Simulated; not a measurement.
The cluster GeC₃⁺. Total charge 1; doublet. Geometry PBE-D4/def2-TZVP, that of the neutral singlet; atoms count from 1.

| atom | x (Å) | y (Å) | z (Å) |
| --- | --- | --- | --- |
| Ge1 | 1.300 | 0.172 | 1.033 |
| C2 | -1.073 | -0.138 | -0.851 |
| C3 | -0.547 | -0.202 | 0.486 |
| C4 | 0.321 | 0.168 | -0.668 |

The structure comes from a short search, and lower isomers may exist.

(1) Estimate the Mulliken populations from the PBE0/def2-TZVP orbitals of the program.

(2) Where does the spin sit?

(3) And the Mayer bond orders between heavy atoms (over 0.3)?

## Answers

(1) 
```tsv
atom	charge (e)	spin (α − β)
Ge1	0.75	0.01
C2	0.16	0.46
C3	0.04	0.27
C4	0.04	0.27
```
Mulliken values depend strongly on the basis.

(2) Summed by element: Ge 0.01, C 0.99, of 1 unpaired in all. Largest on single atoms: C2 0.46, C4 0.27, C3 0.27.

(3) Ge1–C3 0.69 (1.96 Å); Ge1–C4 0.69 (1.96 Å); C2–C3 1.41 (1.44 Å); C2–C4 1.41 (1.44 Å); C3–C4 0.98 (1.49 Å).
